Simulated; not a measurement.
All-electron atom: Th I in [Rn] 6d2 7s2. Calculated with a radial shooting solver on a logarithmic mesh with Libxc functionals: Dirac Kohn-Sham, PBEsol, spin-unpolarised, spherical densities, point nucleus; open shells fill j = l - 1/2 first.

Unscreened Slater integrals over Kohn-Sham orbitals (hartree). Large and small components are both included. Empty in this configuration: 6d5/2.

integral,value
"F0(6d3/2,6d3/2)",0.29518
"F2(6d3/2,6d3/2)",0.15218
"F0(6d3/2,7s1/2)",0.24661
"G2(6d3/2,7s1/2)",0.091957
"F0(6d3/2,6p3/2)",0.35046
"F2(6d3/2,6p3/2)",0.16309
"G1(6d3/2,6p3/2)",0.18036
"G3(6d3/2,6p3/2)",0.11209
"F0(6d3/2,6p1/2)",0.36027
"G1(6d3/2,6p1/2)",0.14222
"F0(6d3/2,6d5/2)",0.28689
"F2(6d3/2,6d5/2)",0.14730
"G2(6d3/2,6d5/2)",0.14698
"G4(6d3/2,6d5/2)",0.096412
"F0(7s1/2,7s1/2)",0.22154
"F0(7s1/2,6p3/2)",0.27115
"G1(7s1/2,6p3/2)",0.029930
"F0(7s1/2,6p1/2)",0.27512
"G1(7s1/2,6p1/2)",0.018357
"F0(7s1/2,6d5/2)",0.24227
"G2(7s1/2,6d5/2)",0.097326
"F0(6p3/2,6p3/2)",0.46185
"F2(6p3/2,6p3/2)",0.25206
"F0(6p3/2,6p1/2)",0.48864
"G2(6p3/2,6p1/2)",0.25346
"F0(6p3/2,6d5/2)",0.33640
"F2(6p3/2,6d5/2)",0.15090
"G1(6p3/2,6d5/2)",0.15926
"G3(6p3/2,6d5/2)",0.099191
"F0(6p1/2,6p1/2)",0.52288
"F0(6p1/2,6d5/2)",0.34485
"G3(6p1/2,6d5/2)",0.077182
"F0(6d5/2,6d5/2)",0.27929
"F2(6d5/2,6d5/2)",0.14337
"F4(6d5/2,6d5/2)",0.093897

Cost: the run behind this took 0.18 s of wall time on one thread (processor not recorded).
